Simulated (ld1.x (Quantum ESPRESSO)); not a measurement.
# Scattering properties, TM semilocal potential for Pa

```json
{
 "Element": "Pa",
 "Generator": "ld1.x (Quantum ESPRESSO) 7.5",
 "Type": "norm-conserving Troullier–Martins (semilocal form)",
 "Functional": "LDA (PZ)",
 "Relativity": "scalar-relativistic",
 "Frozen core": "[Rn]",
 "Valence charge": "5",
 "Reference configuration": "5f2 6d1 7s2 7p0",
 "Partial waves": "7p (bound, empty): rc 4.10 bohr; 6d (bound): rc 3.25 bohr; 5f (bound): rc 1.20 bohr; 7s (bound): rc 3.25 bohr",
 "Local potential": "the s channel",
 "Core correction": "none"
}
```

The phase is arctan(r·u′/u) with u = r·R(r), unwrapped; energies in Ry, scanned from -2 to 5 Ry. A pole is an energy at which the radial function vanishes at the test radius. The pseudo phase is shifted by a multiple of π to meet the all-electron one at the reference energy, and phase errors are pseudo minus all-electron; the curves can meet again beyond the range given. Levels narrower than the energy grid can be missing from the lists of poles.

```tsv
channel	radius (bohr)	reference energy (Ry)	poles, all-electron	poles, pseudo	unbroken range about the reference energy with phases within 0.05 rad	phase error 1 Ry above the reference energy (rad)
s	4.46	-0.32	0.21, 3.31	0.20, 2.32, 4.72	below 0.8	-0.026
p	4.46	-0.09	-1.64, 0.99, 4.41	0.79, 2.64	-1.6 to 0.7	-0.068
d	4.46	-0.18	0.02, 2.33	0.02, 2.24	below 0.8	-0.039
f	4.46	-0.18	-0.16, 1.62, 4.43	-0.16, 1.62, 4.43	the whole range	+0.000
```

Phases in the f channel:

```tsv
E (Ry)	all-electron	pseudo
-2.00	1.421	1.421
-1.52	1.402	1.402
-1.04	1.373	1.373
-0.56	1.316	1.316
-0.08	-1.804	-1.804
0.40	-2.179	-2.179
0.88	-4.133	-4.133
1.36	-4.627	-4.627
1.84	-4.767	-4.767
2.32	-4.915	-4.915
2.80	-5.795	-5.793
3.28	-7.596	-7.595
3.76	-7.767	-7.767
4.24	-7.834	-7.834
4.72	-7.882	-7.882
```

Timing: the calculation behind this took 3 s of wall time on one thread (processor not recorded).
